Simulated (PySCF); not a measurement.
Method: PySCF 2.14.0 with PBE-D3(BJ)/def2-TZVP. All species are isolated molecules in the gas phase. 

Reference species (SMILES): `CSC#N` (neutral, multiplicity 1).

```
Property       Result
-------------  ------
dipole moment  4.24 D
```

Changed species: `N#CO` (whole molecule; the reference has whole molecule).

Q: Predict the effect on the dipole moment.

A: the dipole moment falls by 0.25 D, to 3.99 D.
